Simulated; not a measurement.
All-electron atom: Sr II in [Kr] 5s1. All-electron calculation, scalar-relativistic Kohn-Sham, PW91, spin-polarised, spherical densities, point nucleus; open shells are filled with parallel spins first (spin-orbit coupling, left out, can overturn this in heavy ions). Program: a radial shooting solver on a logarithmic mesh with Libxc functionals.

Normalised radial functions P(r) = r R(r), r in bohr:

| r | 3d up | 4s up | 4p down |
|---|---|---|---|
| 0.003147 | 0.0000 | 0.0700 | 0.0024 |
| 0.004198 | 0.0001 | 0.0884 | 0.0041 |
| 0.005644 | 0.0002 | 0.1107 | 0.0069 |
| 0.007527 | 0.0004 | 0.1349 | 0.0116 |
| 0.01004 | 0.0010 | 0.1595 | 0.0193 |
| 0.0135 | 0.0023 | 0.1813 | 0.0321 |
| 0.018 | 0.0052 | 0.1923 | 0.0516 |
| 0.02401 | 0.0112 | 0.1837 | 0.0806 |
| 0.03203 | 0.0240 | 0.1436 | 0.1212 |
| 0.04306 | 0.0509 | 0.0592 | 0.1745 |
| 0.05743 | 0.1018 | -0.0646 | 0.2305 |
| 0.0766 | 0.1940 | -0.2063 | 0.2722 |
| 0.103 | 0.3533 | -0.3122 | 0.2672 |
| 0.1374 | 0.5855 | -0.2953 | 0.1784 |
| 0.1832 | 0.8826 | -0.1043 | -0.0090 |
| 0.2463 | 1.1936 | 0.2247 | -0.2573 |
| 0.3285 | 1.3940 | 0.4825 | -0.4290 |
| 0.4381 | 1.3862 | 0.4421 | -0.3848 |
| 0.5891 | 1.1373 | 0.0141 | -0.0598 |
| 0.7857 | 0.7561 | -0.5635 | 0.4078 |
| 1.048 | 0.3908 | -0.9449 | 0.7893 |
| 1.409 | 0.1436 | -0.9191 | 0.8908 |
| 1.879 | 0.0362 | -0.5964 | 0.6968 |
| 2.506 | 0.0055 | -0.2603 | 0.3888 |
| 3.37 | 0.0004 | -0.0699 | 0.1484 |
| 4.494 | 0.0000 | -0.0112 | 0.0370 |
| 5.994 | 0.0000 | -0.0009 | 0.0049 |
| 8.059 | 0.0000 | 0.0000 | 0.0003 |
| 10.75 | 0.0000 | 0.0000 | 0.0000 |

3d up: eigenvalue -134.53 eV, 0 radial nodes, <r> = 0.498 bohr, 90 % of the charge inside 0.808 bohr. 4s up: eigenvalue -47.312 eV, 3 radial nodes at r = 0.0499, 0.203, 0.593 bohr, <r> = 1.36 bohr, 90 % of the charge inside 1.99 bohr. 4p down: eigenvalue -29.060 eV, 2 radial nodes at r = 0.181, 0.613 bohr, <r> = 1.56 bohr, 90 % of the charge inside 2.33 bohr.

The calculation behind this needed 0.35 s (wall time) on one thread (processor not recorded).
